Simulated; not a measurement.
Problem. Coulomb parameter of the 4d shell of the technetium ion Tc3+ in the model configuration [Kr] 4d2.5 5s1.5, as a second difference U = [E(n + 0.5) + E(n - 0.5) - 2 E(n)] / (0.5)^2 with all orbitals relaxed. "Bare": the charge of the atom changes with n. "Screened": the 5s shell takes up the change at fixed total charge, which measures U(4d,4d) + U(5s,5s) - 2 U(4d,5s). Calculated with a radial shooting solver on a logarithmic mesh with Libxc functionals: scalar-relativistic Kohn-Sham, PBEsol, spin-unpolarised, spherical densities, finite nucleus; Fermi nuclear charge, rms radius 4.4112 fm. Estimate both.

Solution. U(bare) = 13.869 eV, U(screened by 5s) = 1.829 eV, against the Slater integral F0(4d,4d) = 16.940 eV with frozen orbitals.

Cost: 5 timed runs behind this took 0.1 s of wall time each, on one thread (processor not recorded).
